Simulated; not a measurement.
Pb24+, configuration [Kr] 4d10 4f11 5s1 (not the ground configuration).

Calculated with a radial shooting solver on a logarithmic mesh with Libxc functionals: Dirac Kohn-Sham, PBE, spin-unpolarised, spherical densities, point nucleus; open shells fill j = l - 1/2 first.

Energy parts (hartree):
part                       energy
total                 -20681.1236
kinetic                24117.8645
electron-nucleus      -50909.6750
Hartree                 6474.8523
exchange-correlation    -364.1655

Orbitals (lengths in bohr, moments of r in powers of bohr; <r^-3> diverges for s and p1/2; r(max) is where P^2 peaks):
orbital  occ.  eigenvalue (hartree)    r(max)  <r^-3>       <r^4>      <r>
1s1/2       2             -3258.474  0.009835       -   3.532e-07  0.01604
2s1/2       2             -602.7642   0.05735       -  0.00005060  0.06688
2p1/2       2             -579.8071   0.04197       -  0.00002984  0.05486
2p3/2       4             -499.2917   0.04969   23400  0.00004815  0.06378
3s1/2       2             -163.3020    0.1613       -    0.001817   0.1737
3p1/2       2             -152.9717    0.1503       -    0.001574   0.1642
3p3/2       4             -134.9559    0.1658    5543    0.002233   0.1804
3d3/2       4             -118.0377    0.1287   973.1    0.001460   0.1566
3d5/2       6             -114.2004    0.1330   794.4    0.001620   0.1615
4s1/2       2             -54.98227    0.3601       -     0.03719   0.3783
4p1/2       2             -50.48924    0.3572       -     0.03860   0.3783
4p3/2       4             -45.87894    0.3875    1435     0.05253   0.4098
4d3/2       4             -38.55945    0.3768   233.4     0.05649   0.4092
4d5/2       6             -37.66977    0.3857   187.1     0.06154   0.4186
4f5/2       6             -28.20709    0.3340   44.15     0.06597   0.4100
4f7/2       5             -27.98711    0.3378   42.04     0.06846   0.4144
5s1/2       1             -25.50395    0.7266       -      0.5035   0.7400

The highest occupied level is 5s1/2 at -694.00 eV. The density falls to 0.001 e/bohr^3 at r = 1.47 bohr. Summed over all electrons, <r^2> = 6.788 bohr^2, which gives a Langevin (diamagnetic) susceptibility term of -5.38 x 10^-6 cm^3/mol.

Timing: the run behind this needed 0.18 s (wall time) on one thread (processor not recorded).
